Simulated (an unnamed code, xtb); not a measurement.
One start, two levels: C2H8GaN (intended: SMILES C[CH2][GaH][NH2]), torsions set: C1-C2-Ga3-N4 = 120 deg, H5-C1-C2-Ga3 = 120 deg, C2-Ga3-N4-H11 = 0 deg.

```xyz
12

C      0.2114    -0.3379     1.8092
C      0.8693    -0.1575     0.4473
Ga    -0.4968    -0.3237    -0.9290
N     -0.9067     1.0096    -2.1237
H      0.6151    -1.1759     2.3729
H     -0.8862    -0.4423     1.5920
H      0.3214     0.6458     2.3238
H      1.3451     0.8375     0.3417
H      1.6516    -0.9407     0.3593
H     -1.3652    -1.7123    -1.0373
H     -0.3691     1.8885    -2.0422
H     -0.9898     0.7089    -3.1140
```
Charge 0, spin multiplicity 1.

With GFN2-xTB in xtb 6.7.1 the first stationary point (minimum) lies 12.0 kcal/mol below the start; the intended bonds are there; point group C1.

What does PBE0/def2-TZVP, restricted in the unnamed code give from the same start?

The same connectivity: the first stationary point (very flat minimum (lowest mode 14 cm⁻¹; its symmetry is not resolved)) lies 13.3 kcal/mol below the start; the intended bonds are there; point group C1.
Bond lengths (Å): C1–C2 1.525, C1–H5 1.094, C1–H6 1.093, C1–H7 1.093, C2–Ga3 1.974, C2–H8 1.095, C2–H9 1.096, Ga3–N4 1.821, Ga3–H10 1.569, N4–H11 1.006, N4–H12 1.006; angles (°): C2–C1–H5 111.9, C2–C1–H6 111.7, C2–C1–H7 111.8, H5–C1–H6 107.2, H5–C1–H7 107.2, H6–C1–H7 106.8, C1–C2–Ga3 115.2, C1–C2–H8 110.7, C1–C2–H9 110.3, Ga3–C2–H8 107.7, Ga3–C2–H9 107.1, H8–C2–H9 105.4, C2–Ga3–N4 118.5, C2–Ga3–H10 126.2 (the first ones only). PBE0: Another start of this set ends 0.33 kcal/mol lower at this level (same bonds; that end against this one: another conformation, C–C–Ga–N torsions 0° against 170°; Cs). Bonds are judged by distance (1.2 times the sum of covalent radii, 1.32 for bridging hydrogen, 1.5 where pieces are held stiffly; atoms across a flat four-ring of two O, N, S or halogen bridges, and doubly bridged s-block atoms, are not joined).
